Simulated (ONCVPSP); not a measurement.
## PBE ONCV dataset for Lr (Z = 103), non-relativistic all-electron reference.

| Item | Value |
| --- | --- |
| Element | lawrencium |
| Generator | ONCVPSP 4.0.1 |
| Type | optimised norm-conserving Vanderbilt (ONCV) |
| Functional | PBE |
| Relativity | non-relativistic |
| Frozen core | [Xe] 4f14 5d10 6s2 |
| Valence charge | 23 |
| Reference configuration | 5f14 6p6 7s2 (charge +1) |
| Partial waves | 7s: rc 2.75 bohr, ncon 4, nbas 8, qcut 2.6 1/bohr, 1 projector; 6p: rc 2.25 bohr, ncon 4, nbas 9, qcut 7.5 1/bohr, 2 projectors, debl 3.5 Ha; d scattering state at 0.21 Ha: rc 2.25 bohr, ncon 4, nbas 9, qcut 4.7 1/bohr, 2 projectors, debl 3.3 Ha; 5f: rc 0.85 bohr, ncon 4, nbas 9, qcut 12.3 1/bohr, 1 projector |
| Local potential | polynomial inside 0.65 bohr (lpopt 5, dvloc0 2 Ha) |
| Core correction | Teter function fitted to the true core (icmod 2), fcfact 0.5 |

Problem. Does this generation succeed?

Solution. No. ONCVPSP 4.0.1 stopped with "optimize: ERROR ps0norm > uunorm, code will stop": the continuity conditions at rc already need more norm inside rc than the all-electron wave has, so norm conservation cannot be met. It happened in the s channel.

The ONCVPSP run behind this lasted 0.29 s of wall time on one thread (processor not recorded).
